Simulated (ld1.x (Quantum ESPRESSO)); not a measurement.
# Building the RRKJ potential for iridium (Ir) (LDA (PZ), scalar-relativistic).

Input for ld1.x (Quantum ESPRESSO) 7.5:

```
&input
   title='Ir', zed=77., rel=1, dft='PZ', iswitch=3,
   config='[Xe] 4f14 5d7 6s1.75 6p0.25',
   nld=3, rlderiv=2.65, eminld=-6.0, emaxld=5.0, deld=0.02
 /
 &inputp
   pseudotype=2, tm=.false., rho0=0.005, lloc=0,
   nlcc=.true., new_core_ps=.true., rcore=1.30,
   file_pseudopw='Ir.UPF', file_wfcaegen='ae.wfc', file_wfcncgen='nc.wfc', file_beta='beta', file_chi='chi'
 /
3
5P  2  1   6.00   0.00  1.40  1.40  0.0
5D  3  2   7.00   0.00  2.35  2.35  0.0
6S  1  0   1.75   0.00  2.45  2.45  0.0
 &test
   configts(1)='5p6 5d7 6s1.75 6p0.25'
 /
```

Command:

```bash
ld1.x < Ir.in > Ir.out
```

The program printed (shortened: banner, matrices, multipoles, cross overlaps and the repeated all-electron block are left out):

```
Program LD1 v.7.5
     --------------------------- All-electron run ----------------------------

     Ir
     scalar relativistic calculation

     atomic number is 77.00
     dft =PZ   lsd =0 sic =0 latt =0  beta=0.20 tr2=1.0E-14
     Exchange-correlation= PZ
                           (   1   1   0   0   0   0   0)
     mesh =1277 r(mesh) = 100.10249 a.u. xmin = -7.00 dx = 0.01250
     1 Ry =  13.60569312 eV, c = 137.03599908

     n l     nl                  e(Ry)          e(Ha)          e(eV)
     1 0     1S 1( 2.00)     -5591.5512     -2795.7756    -76076.9299
     2 0     2S 1( 2.00)      -978.2733      -489.1366    -13310.0858
     2 1     2P 1( 6.00)      -850.1394      -425.0697    -11566.7360
     3 0     3S 1( 2.00)      -228.8094      -114.4047     -3113.1104
     3 1     3P 1( 6.00)      -191.3516       -95.6758     -2603.4717
     4 0     4S 1( 2.00)       -48.7916       -24.3958      -663.8440
     4 1     4P 1( 6.00)       -36.5032       -18.2516      -496.6519
     3 2     3D 1(10.00)      -150.0704       -75.0352     -2041.8116
     5 0     5S 1( 2.00)        -7.2614        -3.6307       -98.7970
     5 1     5P 1( 6.00)        -4.0736        -2.0368       -55.4243
     4 2     4D 1(10.00)       -21.4155       -10.7078      -291.3734
     4 3     4F 1(14.00)        -4.6337        -2.3168       -63.0442
     5 2     5D 1( 7.00)        -0.5752        -0.2876        -7.8263
     6 0     6S 1( 1.75)        -0.5106        -0.2553        -6.9467
     6 1     6P 1( 0.25)        -0.1201        -0.0600        -1.6334

     final scf error:  1.9E-15 reached in  28 iterations

     Etot =  -35634.906899 Ry,  -17817.453450 Ha, -484837.607736 eV

     Ekin =   39618.016627 Ry,   19809.008313 Ha,  539030.576367 eV
     Encl =  -88449.461908 Ry,  -44224.730954 Ha,-1203416.235618 eV
     Eh   =   13868.525528 Ry,    6934.262764 Ha,  188690.902407 eV
     Exc  =    -671.987146 Ry,    -335.993573 Ha,   -9142.850892 eV

     normalization and overlap integrals

     s(1S/1S) =  1.000000  <r> =   0.0174  <r2> =    0.0004  r(max) =   0.0108
     s(2S/2S) =  1.000000  <r> =   0.0736  <r2> =    0.0064  r(max) =   0.0620
     s(2P/2P) =  1.000000  <r> =   0.0663  <r2> =    0.0054  r(max) =   0.0514
     s(3S/3S) =  1.000000  <r> =   0.1906  <r2> =    0.0415  r(max) =   0.1749
     s(3P/3P) =  1.000000  <r> =   0.1914  <r2> =    0.0425  r(max) =   0.1749
     s(4S/4S) =  1.000000  <r> =   0.4236  <r2> =    0.2025  r(max) =   0.3990
     s(4P/4P) =  1.000000  <r> =   0.4508  <r2> =    0.2311  r(max) =   0.4195
     s(3D/3D) =  1.000000  <r> =   0.1733  <r2> =    0.0352  r(max) =   0.1414
     s(5S/5S) =  1.000000  <r> =   0.9766  <r2> =    1.0710  r(max) =   0.8880
     s(5P/5P) =  1.000000  <r> =   1.1329  <r2> =    1.4538  r(max) =   1.0062
     s(4D/4D) =  1.000000  <r> =   0.4787  <r2> =    0.2651  r(max) =   0.4247
     s(4F/4F) =  1.000000  <r> =   0.5352  <r2> =    0.3510  r(max) =   0.3940
     s(5D/5D) =  1.000000  <r> =   1.7143  <r2> =    3.5375  r(max) =   1.3083
     s(6S/6S) =  1.000000  <r> =   2.8653  <r2> =    9.3999  r(max) =   2.3838
     s(6P/6P) =  1.000000  <r> =   4.4520  <r2> =   23.5045  r(max) =   3.4253

     ------------------------ End of All-electron run ------------------------

     --------------------- Generating NC pseudopotential ---------------------

      Generating local pot.: lloc=0, matching radius rcloc =   2.4500

      Computing core charge for nlcc:

       r > 1.31 : true rho core
      Core charge pseudized with two Bessel functions
      Integrated core pseudo-charge :   8.28

      Wfc   5P  rcut= 1.393  Estimated cut-off energy=       93.03 Ry
      This function has    0 nodes for 0 < r <    1.393

      Wfc   5D  rcut= 2.354  Estimated cut-off energy=       42.63 Ry
      This function has    0 nodes for 0 < r <    2.354

     ------------------- End of pseudopotential generation -------------------

     Computing logarithmic derivative in   2.65107
     Computing logarithmic derivative in   2.65107
     Computing the partial wave expansion
       no projector for channel:   0
     R is outside the sphere for l=    1 j= 0.00
     R is outside the sphere for l=    2 j= 0.00

     ---------------------- Testing the pseudopotential ----------------------

     Ir
     scalar relativistic calculation

     atomic number is 77.00   valence charge is 15.00
     dft =PZ   lsd =0 sic =0 latt =0  beta=0.20 tr2=1.0E-14
     mesh =1277 r(mesh) = 100.10249 xmin = -7.00 dx = 0.01250

     n l     nl             e AE (Ry)        e PS (Ry)    De AE-PS (Ry)
     2 1     5P   1( 6.00)       -4.07361       -4.07361       -0.00000
     3 2     5D   1( 7.00)       -0.57522       -0.57522        0.00000
     1 0     6S   1( 1.75)       -0.51057       -0.51057        0.00000
     3 1     6P   1( 0.25)       -0.12005       -0.08411       -0.03594  !

     eps = 2.5E-15  iter = 24

     Etot =  -35634.906899 Ry,  -17817.453450 Ha, -484837.607736 eV
     Etotps =  -165.577591 Ry,     -82.788795 Ha,   -2252.797885 eV

     Ekin =      56.487410 Ry,      28.243705 Ha,     768.550361 eV
     Encl =    -220.516258 Ry,    -110.258129 Ha,   -3000.276538 eV
     Ehrt =     125.532822 Ry,      62.766411 Ha,    1707.961059 eV
     Ecxc =     -34.670099 Ry,     -17.335050 Ha,    -471.710734 eV
     (Ecc =     -14.109334 Ry,      -7.054667 Ha,    -191.967275 eV)
     Epseu=     -92.411465 Ry,     -46.205732 Ha,   -1257.322033 eV

     ---------------------- End of pseudopotential test ----------------------
```

The potential misses its own reference levels by up to 0.5 eV. ld1.x takes every shell without a wave as core, so the model core holds the 6p electrons as well and exchange and correlation see them twice. This cancels in the reference configuration, but the file is broken for other ones, and its errors say nothing about a proper core correction.

Generation and configuration tests took about 2.5 s on one core of a shared server CPU.

Transferability test of the new file with ld1.x, input:

```
&input
   title='Ir', zed=77., rel=1, dft='PZ', iswitch=2,
   config='[Xe] 4f14 5d7 6s1.75 6p0.25'
 /
 &test
   file_pseudo='Ir.UPF', nconf=10,
   configts(1)='5p6 5d7 6s1.75 6p0.25',
   configts(2)='5p6 5d7 6s2 6p0',
   configts(3)='5p6 5d7 6s1 6p0',
   configts(4)='5p6 5d7 6s0 6p0',
   configts(5)='5p5 5d7 6s2 6p0',
   configts(6)='5p6 5d7 6s0 6p1',
   configts(7)='5p6 5d8 6s0 6p0',
   configts(8)='5p6 5d7 6s0 6p2',
   configts(9)='5p6 5d7 6s1.75 6p0.25', lsdts(9)=1,
   configts(10)='5p6 5d7 6s2 6p0', lsdts(10)=1
 /
```

```bash
ld1.x < Ir.test.in > Ir.test.out
```

Pseudopotential blocks of its output, shortened (energy terms left out; the distinct warnings before each block abridged to one line each):

```
     Warning: n=2, l=1 expected 0 nodes, found 1
     ---------------------- Testing the pseudopotential ----------------------

     n l     nl             e AE (Ry)        e PS (Ry)    De AE-PS (Ry)
     2 1     5P   1( 6.00)       -4.07361       -4.07361       -0.00000
     3 2     5D   1( 7.00)       -0.57522       -0.57522        0.00000
     1 0     6S   1( 1.75)       -0.51057       -0.51057        0.00000
     3 1     6P   1( 0.25)       -0.12005       -0.08411       -0.03594  !

     eps = 9.1E-15  iter = 17

     Etot =  -35634.906899 Ry,  -17817.453449 Ha, -484837.607732 eV
     Etotps =  -165.577589 Ry,     -82.788795 Ha,   -2252.797868 eV

     ---------------------- End of pseudopotential test ----------------------

          ---------------------- Testing the pseudopotential ----------------------

     n l     nl             e AE (Ry)        e PS (Ry)    De AE-PS (Ry)
     2 1     5P   1( 6.00)       -4.03678       -4.02683       -0.00995  !
     3 2     5D   1( 7.00)       -0.54068       -0.53031       -0.01036  !
     1 0     6S   1( 2.00)       -0.48448       -0.47603       -0.00845  !
     3 1     6P   1( 0.00)       -0.09933       -0.06143       -0.03790  !

     eps = 3.9E-15  iter = 13

     Etot =  -35635.003759 Ry,  -17817.501879 Ha, -484838.925575 eV
     Etotps =  -165.682674 Ry,     -82.841337 Ha,   -2254.227613 eV
     dEtot_ae =      -0.096860 Ry
     dEtot_ps =      -0.105084 Ry,   Delta E=       0.008225 Ry

     ---------------------- End of pseudopotential test ----------------------

          ---------------------- Testing the pseudopotential ----------------------

     n l     nl             e AE (Ry)        e PS (Ry)    De AE-PS (Ry)
     2 1     5P   1( 6.00)       -4.65415       -4.64046       -0.01370  !
     3 2     5D   1( 7.00)       -1.14548       -1.13508       -0.01040  !
     1 0     6S   1( 1.00)       -1.02283       -1.01667       -0.00616  !
     3 1     6P   1( 0.00)       -0.54569       -0.47841       -0.06728  !

     eps = 3.4E-15  iter = 14

     Etot =  -35634.255176 Ry,  -17817.127588 Ha, -484828.740598 eV
     Etotps =  -164.941213 Ry,     -82.470607 Ha,   -2244.139530 eV
     dEtot_ae =       0.651722 Ry
     dEtot_ps =       0.636376 Ry,   Delta E=       0.015346 Ry

     ---------------------- End of pseudopotential test ----------------------

          ---------------------- Testing the pseudopotential ----------------------

     n l     nl             e AE (Ry)        e PS (Ry)    De AE-PS (Ry)
     2 1     5P   1( 6.00)       -5.34561       -5.32849       -0.01713  !
     3 2     5D   1( 7.00)       -1.81603       -1.80639       -0.00965  !
     1 0     6S   1( 0.00)       -1.60789       -1.60639       -0.00149
     3 1     6P   1( 0.00)       -1.04838       -0.95485       -0.09354  !

     eps = 1.3E-16  iter = 12

     Etot =  -35632.943230 Ry,  -17816.471615 Ha, -484810.890654 eV
     Etotps =  -163.633036 Ry,     -81.816518 Ha,   -2226.340866 eV
     dEtot_ae =       1.963669 Ry
     dEtot_ps =       1.944554 Ry,   Delta E=       0.019115 Ry

     ---------------------- End of pseudopotential test ----------------------

          ---------------------- Testing the pseudopotential ----------------------

     n l     nl             e AE (Ry)        e PS (Ry)    De AE-PS (Ry)
     2 1     5P   1( 5.00)       -4.99351       -5.02853        0.03501  !
     3 2     5D   1( 7.00)       -1.37641       -1.37725        0.00084
     1 0     6S   1( 2.00)       -1.11584       -1.10404       -0.01179  !
     3 1     6P   1( 0.00)       -0.59790       -0.51157       -0.08633  !

     eps = 4.9E-15  iter = 14

     Etot =  -35630.506040 Ry,  -17815.253020 Ha, -484777.730995 eV
     Etotps =  -161.167925 Ry,     -80.583962 Ha,   -2192.801326 eV
     dEtot_ae =       4.400859 Ry
     dEtot_ps =       4.409665 Ry,   Delta E=      -0.008806 Ry

     ---------------------- End of pseudopotential test ----------------------

          ---------------------- Testing the pseudopotential ----------------------

     n l     nl             e AE (Ry)        e PS (Ry)    De AE-PS (Ry)
     2 1     5P   1( 6.00)       -4.77515       -4.80443        0.02928  !
     3 2     5D   1( 7.00)       -1.25555       -1.28711        0.03156  !
     1 0     6S   1( 0.00)       -1.10256       -1.12663        0.02407  !
     3 1     6P   1( 1.00)       -0.61126       -0.55393       -0.05734  !

     eps = 9.9E-16  iter = 12

     Etot =  -35633.771756 Ry,  -17816.885878 Ha, -484822.163331 eV
     Etotps =  -164.386364 Ry,     -82.193182 Ha,   -2236.590421 eV
     dEtot_ae =       1.135143 Ry
     dEtot_ps =       1.191225 Ry,   Delta E=      -0.056083 Ry

     ---------------------- End of pseudopotential test ----------------------

          ---------------------- Testing the pseudopotential ----------------------

     n l     nl             e AE (Ry)        e PS (Ry)    De AE-PS (Ry)
     2 1     5P   1( 6.00)       -4.45488       -4.42836       -0.02652  !
     3 2     5D   1( 8.00)       -0.99708       -0.98501       -0.01207  !
     1 0     6S   1( 0.00)       -0.94797       -0.94541       -0.00256
     3 1     6P   1( 0.00)       -0.49776       -0.44545       -0.05231  !

     eps = 3.8E-15  iter = 12

     Etot =  -35634.340439 Ry,  -17817.170219 Ha, -484829.900652 eV
     Etotps =  -165.019346 Ry,     -82.509673 Ha,   -2245.202583 eV
     dEtot_ae =       0.566460 Ry
     dEtot_ps =       0.558243 Ry,   Delta E=       0.008217 Ry

     ---------------------- End of pseudopotential test ----------------------

          ---------------------- Testing the pseudopotential ----------------------

     n l     nl             e AE (Ry)        e PS (Ry)    De AE-PS (Ry)
     2 1     5P   1( 6.00)       -4.29615       -4.35933        0.06318  !
     3 2     5D   1( 7.00)       -0.78066       -0.84377        0.06312  !
     1 0     6S   1( 0.00)       -0.65814       -0.70490        0.04676  !
     3 1     6P   1( 2.00)       -0.22001       -0.19246       -0.02755  !

     eps = 4.8E-15  iter = 15

     Etot =  -35634.181250 Ry,  -17817.090625 Ha, -484827.734773 eV
     Etotps =  -164.754363 Ry,     -82.377182 Ha,   -2241.597310 eV
     dEtot_ae =       0.725649 Ry
     dEtot_ps =       0.823226 Ry,   Delta E=      -0.097577 Ry

     ---------------------- End of pseudopotential test ----------------------

          ---------------------- Testing the pseudopotential ----------------------

     n l     nl             e AE (Ry)        e PS (Ry)    De AE-PS (Ry)
     2 1     5P   1( 3.00)       -4.11725       -4.11820        0.00095
     3 2     5D   1( 5.00)       -0.62424       -0.62629        0.00206
     1 0     6S   1( 1.00)       -0.54076       -0.54208        0.00131
     3 1     6P   1( 0.25)       -0.13409       -0.09381       -0.04029  !
     2 1     5P   2( 3.00)       -4.00546       -4.00291       -0.00255
     3 2     5D   2( 2.00)       -0.50333       -0.50026       -0.00307
     1 0     6S   2( 0.75)       -0.46632       -0.46529       -0.00104
     3 1     6P   2( 0.00)       -0.09896       -0.06932       -0.02965  !

     eps = 3.3E-15  iter = 18

     Etot =  -35635.003935 Ry,  -17817.501968 Ha, -484838.927980 eV
     Etotps =  -165.678012 Ry,     -82.839006 Ha,   -2254.164190 eV
     dEtot_ae =      -0.097036 Ry
     dEtot_ps =      -0.100423 Ry,   Delta E=       0.003386 Ry

     ---------------------- End of pseudopotential test ----------------------

          ---------------------- Testing the pseudopotential ----------------------

     n l     nl             e AE (Ry)        e PS (Ry)    De AE-PS (Ry)
     2 1     5P   1( 3.00)       -4.08273       -4.07365       -0.00908  !
     3 2     5D   1( 5.00)       -0.58973       -0.58150       -0.00824  !
     1 0     6S   1( 1.00)       -0.51013       -0.50353       -0.00659  !
     3 1     6P   1( 0.00)       -0.10880       -0.06696       -0.04184  !
     2 1     5P   2( 3.00)       -3.97275       -3.96016       -0.01259  !
     3 2     5D   2( 2.00)       -0.47646       -0.46286       -0.01360  !
     1 0     6S   2( 1.00)       -0.45277       -0.44250       -0.01027  !
     3 1     6P   2( 0.00)       -0.08893       -0.05572       -0.03321  !

     eps = 4.3E-16  iter = 16

     Etot =  -35635.088408 Ry,  -17817.544204 Ha, -484840.077293 eV
     Etotps =  -165.771367 Ry,     -82.885684 Ha,   -2255.434351 eV
     dEtot_ae =      -0.181509 Ry
     dEtot_ps =      -0.193778 Ry,   Delta E=       0.012269 Ry

     ---------------------- End of pseudopotential test ----------------------
```
